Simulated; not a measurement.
Q: Ra LXXV, 14 electrons, occupied as [Ne] 3s2 3p2 (the NIST ground configuration). Method: scalar-relativistic Kohn-Sham, PBE, spin-unpolarised, spherical densities, finite nucleus; Fermi nuclear charge, rms radius 5.7211 fm; computed with a radial shooting solver on a logarithmic mesh with Libxc functionals. Some entries of the table are withheld. Estimate them.

orbital,occ.,eigenvalue (eV),r(max) (bohr),<r> (bohr)
1s,2,-110962.0,0.008783,0.01456
2s,2,-25684.28,0.05138,0.06056
2p,6,-22715.31,0.04330,0.05560
3s,2,-10379.74,(1),(2)
3p,2,-9519.669,(3),0.1470
3d,0,-8906.320,0.1108,0.1304
4s,0,-5529.077,0.2772,0.2742
4p,0,-5180.494,0.2836,0.2793

A: 
(1) 3s r(max) (bohr): 0.1393
(2) 3s <r> (bohr): 0.1469
(3) 3p r(max) (bohr): 0.1390

Run time: the run behind this took 0.06 s on one thread (processor not recorded).
